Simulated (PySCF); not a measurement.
An unknown is described by computed data only.

Formula: C4H9FP2.

| Quantity | Value |
| --- | --- |
| Rotational structure | rotational constants A, B, C: 3.488, 0.851, 0.840 GHz [GFN2-xTB] |
| Triplet | lowest triplet excitation (Tamm–Dancoff): 2.57 eV [TDA CAM-B3LYP/def2-SVPD] |
| 13C NMR | chemical shifts (computed TMS as zero) by class: 231.3 (1 C), 27.3 (1 C), 19.3 (2 C) ppm [GIAO PBE0/pcSseg-1] |
| UV, first state | lowest singlet excitation: 4.74 eV (261 nm, f = 0.013) [TDDFT CAM-B3LYP/def2-SVPD] |
| NMR, other nuclei | isotropic shieldings of nuclei other than C and H, by class: 221 (1 F), 130 (1 P), 362 (1 P) ppm [GIAO PBE0/pcSseg-1] |
| UV, strongest line | among the 8 lowest singlet transitions: S3 at 5.21 eV (238 nm, f = 0.120) [TDDFT CAM-B3LYP/def2-SVPD] |
| 1H NMR | chemical shifts (computed TMS as zero) by class: 9.85 (1 H), 1.75 (2 H), 1.15 (6 H) ppm [GIAO PBE0/pcSseg-1] |

Gas-phase values; electronic properties from PySCF, density fitting. Levels stand in brackets. One conformer (not necessarily the lowest) at the GFN2-xTB geometry, without solvent, vibrations or thermal averaging. NMR classes are plain means over equivalent atoms (diastereotopic ones count apart unless rotation or inversion swaps them), as if these changed places fast.

Q: Propose a structure and show how it fits.

A: Numbering: `[CH3:1][P:2]([CH3:3])[CH2:4]/[P:5]=[CH:6]/[F:7]`. 4 carbons fall into 3 classes; from least to most shielded: carbon bonded to F, P and H [C6] (231.3 ppm), sp3 carbon bound to phosphorus [C4] (27.3 ppm), sp3 carbon bound to phosphorus [C1/C3] (19.3 ppm, 2 C, up to 5.9 ppm apart in this geometry). Hydrogen classes from least to most shielded: 1 H on a carbon bonded to F, P and H, C6 (9.85 ppm), 2 H on an sp3 carbon bound to phosphorus, C4 (1.75 ppm, a mean of values up to 1.0 ppm apart in this geometry), 6 H on 2 like atoms (sp3 carbon bound to phosphorus), C1/C3 (1.15 ppm, a mean of values up to 1.2 ppm apart in this geometry). The other shieldings belong to: 221 ppm, fluorine bonded to C [F7]; 130 ppm, phosphorus bonded to 2 C [P5]; 362 ppm, phosphine phosphorus [P2]. The optimised geometry has point group C1 and is an asymmetric top. Structure: `C(/P=C/F)P(C)C`. The assignments are read from this structure; whether some other isomer fits the data as well wasn't checked.

Conformer computed: `[CH3:1][P:2]([CH3:3])[CH2:4]/[P:5]=[CH:6]/[F:7]`: C1–P2–C4–P5 -168°, P2–C4–P5–C6 -62°.

Wall-clock times with 16 atoms in the input: PBE0/pcSseg-1 NMR shielding, 17 s on one thread of AMD EPYC 9R14; TDDFT CAM-B3LYP/def2-SVPD, 63 s on one thread of Arm Neoverse V1. This isn't a like-for-like benchmark. The hosts were shared, so the times are rough.
